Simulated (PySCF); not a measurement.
# Rn²⁺: ionisation energy

Rn²⁺ [Xe] 4f14 5d10 6s2 6p4 (3P) → Rn³⁺ [Xe] 4f14 5d10 6s2 6p3 (4S), as a difference of total energies. Computed with PySCF 2.14 in aug-cc-pwCVDZ-PP with ECP60MDF, with scalar relativity through the core potential. Correlated levels: valence: 5s2 5p6 5d10 frozen; valence and next inner shell: nothing frozen outside the core potential. The calculations carry no spin-orbit coupling.

| method | ionisation energy (eV) |
| --- | --- |
| UHF | 27.440 |
| LDA | 28.977 |
| PBE | 28.605 |
| PBE0 | 28.605 |
| r2SCAN | 28.523 |
| HSE06 | 28.639 |
| LC-wPBE | 28.680 |
| BP86 | 28.793 |
| TPSS | 28.556 |
| MP2 (valence) | 27.836 |
| SCS-MP2 (valence) | 27.857 |
| MP2 (valence and next inner shell) | 28.009 |
| SCS-MP2 (valence and next inner shell) | 27.962 |

Problem. How much does correlation contribute at MP2 (valence and next inner shell)?

Solution. 28.009 − (27.440) = 0.569 eV, measured against UHF.

Spin-orbit coupling is strong in these open shells (close to jj coupling). The scalar numbers leave it out and a first-order estimate fails, so it can dominate the gap to the real levels.

Errors of the correlated levels include the incompleteness of this basis and the frozen core.

For comparison: 29.4 ± 1 eV (semi-empirical (NIST evaluation); NIST Atomic Spectra Database, ionization energies).
